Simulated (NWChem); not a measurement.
System: AlNH$_{6}$; SMILES of its parts N.[AlH3]

```xyz
8

Al     0.0000     0.0000    -0.8062
H      1.1220     1.1220    -1.0635
H      0.4107    -1.5326    -1.0635
H     -1.5326     0.4107    -1.0635
N      0.0000     0.0000     1.2679
H     -0.6716    -0.6716     1.6431
H     -0.2458     0.9174     1.6431
H      0.9174    -0.2458     1.6431
```
Atoms are numbered in this order, from 1.

Coordinates come from a PBE0/def2-SVP optimisation.

Question: Give the principal values of the shielding tensors (ppm) of Al1, N5 from PBE0/pcSseg-2, GIAO (NWChem), with their diamagnetic and paramagnetic parts as GIAO splits them.

Answer: 
```
atom    σ11    σ22    σ33  isotropic  diamagnetic  paramagnetic
----  -----  -----  -----  ---------  -----------  ------------
Al1   422.6  422.6  429.4      424.9        793.6        -368.7
N5    223.6  243.1  243.1      236.6        314.6         -78.0
```
